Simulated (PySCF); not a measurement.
## Computed properties of Be(Br)(iPr) (C3H7BeBr), SMILES C[CH](C)[Be][Br]

Be(Br)(iPr) (C3H7BeBr), SMILES C[CH](C)[Be][Br]. The structure is a stationary point at PBE0-D3(BJ)/def2-SVP. One conformer was computed; it need not be the lowest. All values are computed for the isolated molecule unless a solvent is named; none is compared with measurement here.

**Structure.** The optimised structure has Cs symmetry. All 30 harmonic modes at PBE0-D3(BJ)/def2-SVP (PySCF) are real, so it is a minimum. With heavy atoms numbered as in [Be:1]([Br:2])[CH:3]([CH3:4])[CH3:5], the shortest bond between them is C3–C4 at 1.534 Å and the longest Be1–Br2 at 1.967 Å.

**Vibrations.** The strongest infrared lines (harmonic, unscaled, degenerate partners summed) lie at 1027 cm⁻¹ (186 km/mol, Be 60 %, H 29 %, C 10 %), 3105 cm⁻¹ (45 km/mol, H 91 %, C 9 %), 1267 cm⁻¹ (43 km/mol, C 50 %, H 37 %, Be 13 %). The softest mode is at 81 cm⁻¹ and the zero-point energy is 60.0 kcal/mol.

**Electronic structure.** PBE0/def2-TZVP (PySCF) places the frontier levels at -7.65 and -0.21 eV, a gap of 7.44 eV, and gives a dipole moment of 1.06 D and a mean polarisability of 70.4 bohr³. PBE/def2-TZVP (PySCF) at the same geometry gives -6.35 and -0.99 eV, so its gap is 2.08 eV narrower. An orbital gap is neither the optical nor the fundamental gap.

**Excitations.** TDA-PBE0/def2-SVPD (PySCF) has S1 at 6.08 eV (204 nm, f = 0.013, weak); the most intense of the 10 singlets computed lies at 7.49 eV (f = 0.09). T1 (TDA) is at 5.43 eV, 0.65 eV under S1. TDA-PBE/def2-SVPD (PySCF) puts S1 at 5.50 eV. No vertical singlet excitation falls in the visible range (under 3.1 eV).

**NMR.** GIAO shifts at KT2/pcSseg-1 (PySCF) (non-relativistic, atoms alike by connectivity averaged): ¹³C from 17.2 to 22.2 ppm against TMS; ¹H from 0.8 to 1.4 ppm against TMS. Without spin–orbit terms, shifts of atoms bonded to Cl or Br come out too high.
